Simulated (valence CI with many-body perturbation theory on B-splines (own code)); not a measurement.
**Isoelectronic trend, 23 electrons, Hf49+ to Rn63+**

Method: valence CI with perturbative core correlation (CI+MBPT): five valence electrons over a frozen Dirac-Fock core [Ar], a basis of 7 s, 7 p, 8 d, 6 f, 4 g, 1 h functions for each j, with the one-electron correlation potential Σ1, the two-electron term Σ2, the three-electron term Σ3, Breit, model QED; selected CI, second order for the rest (own B-spline code, finite nucleus). Basis and details of the method differ along the sequence, and some ions are missing.

Excitation energies in eV above the lowest level of each ion. Labels name the leading LS component, so a column can jump where levels mix; a blank means that no level of the computed list carries the label, and where several do, the lowest of them is shown. The ionisation energies from NIST are mostly theoretical or semi-empirical. By estimate, terms of the open shell hold to 2 to 4 % up to charges of about 25 and to about 1 % beyond; near the neutral end and where shells cross, configurations can be misplaced by 0.1 to 0.6 eV.

```csv
Ion,Lowest level,IE (eV),"IE, NIST (eV)",3d5 6S_5/2,3d5 2H_11/2,3d5 4D_3/2,3d5 2F_7/2,3d5 4P_1/2,3d5 2I_13/2,3d5 4D_1/2
Hf49+,3d5 4P_5/2,4372.6,4372 ± 4,50.12,62.84,63.23,76.00,74.74,124.4,125.9
Ta50+,3d5 4P_5/2,4537.9,4537 ± 4,54.15,66.98,67.47,80.47,79.40,132.7,134.4
W51+,3d5 4P_5/2,4706.2,4709 ± 4,58.41,71.35,71.94,85.17,84.29,141.5,143.4
Re52+,3d5 2D_5/2,4877.6,4877 ± 4,62.90,75.94,76.65,90.09,89.41,150.8,152.9
Os53+,3d5 2D_5/2,5052,5052 ± 5,67.63,80.77,81.59,95.25,94.76,160.5,162.8
Ir54+,3d5 2D_5/2,5229.5,5229 ± 5,72.61,85.84,86.78,100.7,100.4,170.7,173.3
Pt55+,3d5 2D_5/2,5410,5410 ± 5,77.84,91.17,92.23,106.3,106.2,181.5,184.2
Au56+,3d5 2D_5/2,5593.6,5594 ± 5,83.33,96.75,97.94,112.3,112.3,192.7,195.7
Hg57+,3d5 2D_5/2,5780.3,5780 ± 6,89.10,102.6,103.9,118.4,118.7,204.5,207.7
Tl58+,3d5 2D_5/2,5969.9,5969 ± 6,95.15,108.7,110.2,124.9,125.4,216.8,220.2
Pb59+,3d5 2D_5/2,6162.7,6162 ± 7,101.5,115.1,116.7,131.7,132.3,229.7,233.4
Bi60+,3d5 2D_5/2,6358.5,6358 ± 10,108.1,121.8,123.6,138.7,139.6,243.2,247.1
At62+,3d5 2D_5/2,6759.3,6759 ± 15,122.3,136.2,138.2,153.8,298.5,272.0,276.4
Rn63+,3d5 2D_5/2,6964.3,6964 ± 19,129.9,143.8,146.0,161.8,,287.3,292.1
```

(1) Does the computed ground configuration or its J change in this range?

Shares of the ionisation energy in eV, for some of the ions:

| Ion | Σ1 | Σ2 | Σ3 | Breit | QED |
| --- | --- | --- | --- | --- | --- |
| Hf49+ | 2.27 | 10.8 | 0.245 | -1.78 | 0.0621 |
| W51+ | 2.26 | 10.9 | 0.247 | -2.01 | 0.0618 |
| Os53+ | 2.26 | 11.0 | 0.249 | -2.27 | 0.0605 |
| Pt55+ | 2.26 | 11.1 | 0.250 | -2.54 | 0.0580 |
| Hg57+ | 2.25 | 11.1 | 0.251 | -2.83 | 0.0541 |
| Pb59+ | 2.25 | 11.2 | 0.251 | -3.13 | 0.0488 |
| At62+ | 2.25 | 11.3 | 0.251 | -3.62 | 0.0376 |

Results:

(1) No, it stays 3d5 with J = 5/2; its leading component is 26 % 4P at the start and 28 % 2D at the end, where the leading jj configuration holds 99 %.

Cost: 14 timed runs behind this took 71 s to 3.8 min of wall time each (median 1.8 min), on one thread of various AMD EPYC, Arm Neoverse and Intel Xeon processors. The hosts were shared with other jobs, which can slow a run.
